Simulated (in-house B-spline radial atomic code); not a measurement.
## Binding energies in the berkelium ion Bk⁺

NIST's tabulated ground configuration is [Rn] 5f9 7s1; each binding energy is the energy of the ion with one electron taken from that subshell, relaxed, less that of the parent. All numbers are computed (Dirac-Hartree-Fock, average of configuration; Fermi nucleus of rms radius 5.81532 fm) with an all-electron radial atomic-structure program (B-spline basis), not measured. Energies include first-order Breit, QED and recoil terms.

```
subshell  X-ray name  binding energy (eV)  -ε (eV)  relaxation (eV)
   2p1/2          L2              24381.6  24583.8             74.4
   2p3/2          L3              19445.4  19582.3             67.2
   3p1/2          M2               6158.4   6227.1             41.9
   3p3/2          M3               4995.9   5047.8             37.9
   3d3/2          M4               4366.1   4417.9             41.8
   3d5/2          M5               4140.4   4187.8             40.5
   4p1/2          N2               1579.1   1606.2             20.6
   4p3/2          N3               1265.4   1286.8             18.5
   4d3/2          N4                970.4    991.0             18.9
   4d5/2          N5                913.8    933.0             18.3
   5p1/2          O2                338.9    349.4              9.1
   5p3/2          O3                261.4    269.8              7.9
   5d3/2          O4                146.2    153.3              6.9
   5d5/2          O5                134.5    141.0              6.5
   6p1/2          P2                44.35    46.58             2.00
   6p3/2          P3                31.71    33.12             1.35
      5f           -                13.07    16.46             3.53
      7s           -                11.09    11.18             0.05
```

Relaxation = -ε minus the binding energy without Breit, QED and recoil terms.

Emission lines follow as differences of binding energies, with λ = 12398.42 eV·Å / E:

```
 line          holes  energy (eV)  wavelength (Å)
L3-M5  2p3/2 → 3d5/2      15305.0         0.81009
L2-M4  2p1/2 → 3d3/2      20015.5         0.61944
L2-N4  2p1/2 → 4d3/2      23411.2         0.52959
```

Task: What does it cost to remove both a 5d5/2 and a 7s electron?

Result: 153.56 eV, which is 7.956 eV more than the two single binding energies together.

Task: What does it cost to remove both a 5p1/2 and a 5f electron?

Result: 367.86 eV, which is 15.94 eV more than the two single binding energies together.

Task: What does it cost to remove both a 4d5/2 and a 4d3/2 electron?

Result: 1921.4 eV, which is 37.25 eV more than the two single binding energies together.

Time and hardware: 40 timed runs behind this took 1.7 to 2.5 s of wall time each (median 1.9 s), on one thread (processor not recorded).
